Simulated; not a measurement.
Species: Ts I. Configuration: [Rn] 5f14 6d10 7s2 7p5 (a chosen configuration; the ground configuration is not known).

All-electron calculation, Dirac Kohn-Sham, LDA (Slater exchange, Perdew-Zunger correlation), spin-unpolarised, spherical densities, finite nucleus; open shells fill j = l - 1/2 first; Fermi nuclear charge, rms radius 6.13 fm (estimated from 0.836 A^(1/3) + 0.57 fm). Program: a radial shooting solver on a logarithmic mesh with Libxc functionals.

Energy parts (eV):
| part | energy |
|---|---|
| total | -1455822.84 |
| kinetic | 2196155.32 |
| electron-nucleus | -4141061.55 |
| Hartree | 509346.04 |
| exchange-correlation | -20262.64 |

Orbitals (lengths in bohr, moments of r in powers of bohr; r(max) is where P^2 peaks):
orbital  occ.  eigenvalue (eV)    r(max)      <r^2>
1s1/2       2        -216044.8  0.004641  0.0001199
2s1/2       2        -44908.36   0.03166   0.001685
2p1/2       2        -44012.25   0.01978   0.001051
2p3/2       4        -30002.19   0.03281   0.002198
3s1/2       2        -12168.16   0.09204    0.01129
3p1/2       2        -11678.25   0.08296   0.009714
3p3/2       4        -8264.105    0.1080    0.01570
3d3/2       4        -7443.895   0.08126    0.01142
3d5/2       6        -6896.267   0.08721    0.01291
4s1/2       2        -3562.294    0.2043    0.05075
4p1/2       2        -3310.521    0.1979    0.04868
4p3/2       4        -2322.913    0.2434    0.07244
4d3/2       4        -1919.901    0.2293    0.06815
4d5/2       6        -1768.951    0.2406    0.07471
4f5/2       6        -1241.679    0.1951    0.06292
4f7/2       8        -1196.603    0.1999    0.06576
5s1/2       2        -974.0387    0.4046     0.1929
5p1/2       2        -856.7866    0.4059     0.1975
5p3/2       4        -563.3875    0.4897     0.2889
5d3/2       4        -389.8340    0.5022     0.3191
5d5/2       6        -349.8108    0.5248     0.3495
6s1/2       2        -202.7874    0.7866     0.7572
6p1/2       2        -157.2203    0.8163     0.8390
5f5/2       6        -141.9349    0.5517     0.4439
5f7/2       8        -132.7697    0.5634     0.4648
6p3/2       4         -88.5745     1.002      1.305
6d3/2       4         -33.7089     1.148      1.945
6d5/2       6         -27.4305     1.214      2.222
7s1/2       2         -23.7008     1.688      4.005
7p1/2       2         -12.3682     1.895      5.576
7p3/2       3          -4.7746     2.589      11.56

The highest occupied level is 7p3/2 at -4.775 eV. The density falls to 0.001 e/bohr^3 at r = 4.88 bohr. Summed over all electrons, <r^2> = 97.42 bohr^2, which gives a Langevin (diamagnetic) susceptibility term of -77.2 x 10^-6 cm^3/mol. The electron density at the nucleus is 5.524e+07 e/bohr^3.

The run behind this took 0.24 s of wall time on one thread (processor not recorded).
